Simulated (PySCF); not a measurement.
The aim was a calculation of V (SMILES [V]), quartet with M06L/6-31G* run with PySCF.

Input for PySCF:
```python
from pyscf import gto, scf, dft

mol = gto.Mole()
mol.atom = '''
    V     0.00000000    0.00000000    0.00000000
'''
mol.basis = '6-31g*'
mol.spin = 3
mol.verbose = 4
mol.build()

mf = dft.UKS(mol)
mf.functional = 'm06l'
mf.kernel()
```

What the program printed (banner, timings and long lists left out):

```
cycle= 8 E= -941.519631021125  delta_E= 0.0663  |g|= 0.308  |ddm|= 1.36
cycle= 9 E= -941.523141193353  delta_E= -0.00351  |g|= 0.296  |ddm|= 0.16
cycle= 10 E= -941.523129722944  delta_E= 1.15e-05  |g|= 0.296  |ddm|= 0.00441
cycle= 11 E= -941.51982478375  delta_E= 0.0033  |g|= 0.306  |ddm|= 0.0711
cycle= 12 E= -941.518220379695  delta_E= 0.0016  |g|= 0.312  |ddm|= 0.137
cycle= 13 E= -941.522181770966  delta_E= -0.00396  |g|= 0.299  |ddm|= 0.0984
cycle= 14 E= -941.575175272022  delta_E= -0.053  |g|= 0.204  |ddm|= 1.09
cycle= 15 E= -941.527960794805  delta_E= 0.0472  |g|= 0.287  |ddm|= 1.07
cycle= 16 E= -941.558024888279  delta_E= -0.0301  |g|= 0.261  |ddm|= 1.41
cycle= 17 E= -941.596303763305  delta_E= -0.0383  |g|= 0.131  |ddm|= 0.849
cycle= 18 E= -941.597857009384  delta_E= -0.00155  |g|= 0.12  |ddm|= 1.07
cycle= 19 E= -941.600481295895  delta_E= -0.00262  |g|= 0.107  |ddm|= 1.06
cycle= 20 E= -941.52230601081  delta_E= 0.0782  |g|= 0.297  |ddm|= 1.16
cycle= 21 E= -941.530761439884  delta_E= -0.00846  |g|= 0.279  |ddm|= 1.02
cycle= 22 E= -941.575779304377  delta_E= -0.045  |g|= 0.195  |ddm|= 0.42
cycle= 23 E= -941.570308682917  delta_E= 0.00547  |g|= 0.21  |ddm|= 0.379
cycle= 24 E= -941.537644738948  delta_E= 0.0327  |g|= 0.272  |ddm|= 0.32
cycle= 25 E= -941.60001138111  delta_E= -0.0624  |g|= 0.122  |ddm|= 0.584
cycle= 26 E= -941.597208943991  delta_E= 0.0028  |g|= 0.122  |ddm|= 0.955
cycle= 27 E= -941.59453376049  delta_E= 0.00268  |g|= 0.133  |ddm|= 0.981
cycle= 28 E= -941.583584240062  delta_E= 0.0109  |g|= 0.16  |ddm|= 1.19
cycle= 29 E= -941.53641930408  delta_E= 0.0472  |g|= 0.277  |ddm|= 1.18
cycle= 30 E= -941.532800635141  delta_E= 0.00362  |g|= 0.284  |ddm|= 0.0402
cycle= 31 E= -941.531471078675  delta_E= 0.00133  |g|= 0.286  |ddm|= 0.0391
cycle= 32 E= -941.532946700367  delta_E= -0.00148  |g|= 0.284  |ddm|= 0.0897
cycle= 33 E= -941.537707623005  delta_E= -0.00476  |g|= 0.275  |ddm|= 0.0696
cycle= 34 E= -941.583704911053  delta_E= -0.046  |g|= 0.176  |ddm|= 0.54
cycle= 35 E= -941.584125654957  delta_E= -0.000421  |g|= 0.162  |ddm|= 1.17
cycle= 36 E= -941.581338347985  delta_E= 0.00279  |g|= 0.174  |ddm|= 1.23
cycle= 37 E= -941.579386478708  delta_E= 0.00195  |g|= 0.171  |ddm|= 1.27
cycle= 38 E= -941.519847659775  delta_E= 0.0595  |g|= 0.308  |ddm|= 1.23
cycle= 39 E= -941.521432597496  delta_E= -0.00158  |g|= 0.304  |ddm|= 0.121
cycle= 40 E= -941.520710674336  delta_E= 0.000722  |g|= 0.306  |ddm|= 0.0876
cycle= 41 E= -941.521369248947  delta_E= -0.000659  |g|= 0.304  |ddm|= 0.0309
cycle= 42 E= -941.524656377438  delta_E= -0.00329  |g|= 0.298  |ddm|= 0.0675
cycle= 43 E= -941.525249929652  delta_E= -0.000594  |g|=  0.3  |ddm|= 0.404
cycle= 44 E= -941.578972701708  delta_E= -0.0537  |g|= 0.192  |ddm|= 1.23
cycle= 45 E= -941.578494387957  delta_E= 0.000478  |g|= 0.174  |ddm|= 1.26
cycle= 46 E= -941.576307455043  delta_E= 0.00219  |g|= 0.187  |ddm|= 1.35
cycle= 47 E= -941.518741127942  delta_E= 0.0576  |g|= 0.309  |ddm|= 1.21
cycle= 48 E= -941.51981928251  delta_E= -0.00108  |g|= 0.306  |ddm|= 0.135
cycle= 49 E= -941.519197514628  delta_E= 0.000622  |g|= 0.308  |ddm|= 0.0659
cycle= 50 E= -941.519291478156  delta_E= -9.4e-05  |g|= 0.308  |ddm|= 0.0202
SCF not converged.
SCF energy = -941.519291478156 after 50 cycles  <S^2> = 4.7475996  2S+1 = 4.4710623
```

**Question.** Why isn't this the intended calculation, and what should change?

**Answer.** The functional was set on a name that is no attribute, so the default LDA ran. The run doesn't converge: `SCF not converged.`. Mend: mf.xc.
```diff
 mf = dft.UKS(mol)
-mf.functional = 'm06l'
+mf.xc = 'm06l'
 mf.kernel()
```
The mended run converges to -943.74634 Eh.
